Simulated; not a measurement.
Values are calculated unless marked as measured or tabulated.
The nobelium ion No0.75+, configuration [Hg] 5f14 7s2 6p(up 3, down 2.25) (fractional occupations, a model configuration). Level of theory: scalar-relativistic Kohn-Sham, r2SCAN, spin-polarised, spherical densities, finite nucleus; meta-GGA in the generalised Kohn-Sham scheme; Fermi nuclear charge, rms radius 5.9 fm (estimated from 0.836 A^(1/3) + 0.57 fm) (a radial shooting solver on a logarithmic mesh with Libxc functionals).

Unscreened Slater integrals over Kohn-Sham orbitals (eV). They are taken over the spin-up orbitals.

F0(7s,7s): 7.3028
F0(7s,5f): 9.2868
G3(7s,5f): 0.45910
F0(7s,6p): 8.9685
G1(7s,6p): 0.92232
F0(5f,5f): 24.007
F2(5f,5f): 11.794
F4(5f,5f): 7.6783
F6(5f,5f): 5.6325
F0(5f,6p): 18.275
F2(5f,6p): 7.7545
G2(5f,6p): 4.8593
G4(5f,6p): 3.5951
F0(6p,6p): 15.945
F2(6p,6p): 8.6896

Derived for the open shells (J is the average intra-shell exchange parameter used in DFT+U). 6p: J = F2/5 = 1.738 eV.

The calculation behind this took 0.44 s on one thread (processor not recorded).
